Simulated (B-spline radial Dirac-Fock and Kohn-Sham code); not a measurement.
## Neutral flerovium: differential elastic cross section for electrons at 300 eV

These are calculated numbers from a radial atomic solver; the model is relativistic (Dirac) partial waves in the static field of the Dirac-Fock atom with Furness-McCarthy exchange, without polarisation or absorption potentials.

| θ (°) | dσ/dΩ (a₀²/sr) | Sherman function |
| --- | --- | --- |
| 0 | 201 | 0.000 |
| 1 | 198 | 0.001 |
| 2 | 190 | 0.002 |
| 3 | 176 | 0.002 |
| 5 | 142 | 0.004 |
| 7 | 105 | 0.006 |
| 10 | 61.1 | 0.010 |
| 15 | 20.0 | 0.017 |
| 20 | 4.45 | 0.010 |
| 25 | 0.509 | -0.266 |
| 30 | 0.716 | -0.243 |
| 40 | 1.60 | -0.012 |
| 50 | 0.470 | 0.137 |
| 60 | 0.0460 | -0.862 |
| 70 | 0.278 | -0.536 |
| 80 | 0.211 | -0.590 |
| 90 | 0.183 | -0.034 |
| 100 | 0.281 | 0.295 |
| 110 | 0.126 | 0.552 |
| 120 | 0.0375 | -0.359 |
| 130 | 0.332 | -0.235 |
| 140 | 0.405 | -0.179 |
| 150 | 0.0536 | -0.378 |
| 160 | 0.329 | 0.067 |
| 170 | 1.61 | 0.016 |
| 180 | 2.42 | 0.000 |

The total elastic cross section is 21.4 a₀², the first transport cross section 3.86 a₀² and the second, weighted with (3/2) sin²θ, 4.18 a₀². The mean deflection is ⟨1 − cos θ⟩ = 0.180, and 7.7 % of the collisions scatter beyond 90°.

On this grid of angles the cross section has minima near 25°, 60°, 90°, 120°, 150°, from interference among the few low partial waves with large phase shifts.
